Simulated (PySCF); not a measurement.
# Worked example: dipole moment from atomic charges

BH2F, SMILES BF. Atoms are numbered in the order given.

```xyz
4

B      0.0000     0.0000     0.6712
H      0.0000    -1.0593     1.2294
H      0.0000     1.0593     1.2294
F      0.0000     0.0000    -0.6461
```
Charge 0, spin multiplicity 1.

The structure is a stationary point at PBE0-D3(BJ)/def2-TZVPD.

Charges (e) from M06-2X/def2-TZVPD in PySCF:

| atom | ESP fit | IAO |
|---|---|---|
| B1 | 0.499 | 0.350 |
| H2 | -0.123 | -0.017 |
| H3 | -0.123 | -0.017 |
| F4 | -0.253 | -0.316 |

The dipole moment of the full density is 0.86 D.

Question: What dipole moment does each set of point charges give, and which comes closer to that of the density?

Answer: 
μ = Σ q r, and 1 e Å = 4.8032 D.
ESP fit: Σ q r = (0.000, 0.000, 0.196) e Å, |μ| = 0.94 D.
IAO: Σ q r = (0.000, 0.000, 0.397) e Å, |μ| = 1.91 D.
ESP fit comes closer in size. Point charges leave out the atoms' own dipoles (lone pairs, polarised bonds); fits to the potential absorb them, partitions of the density don't.
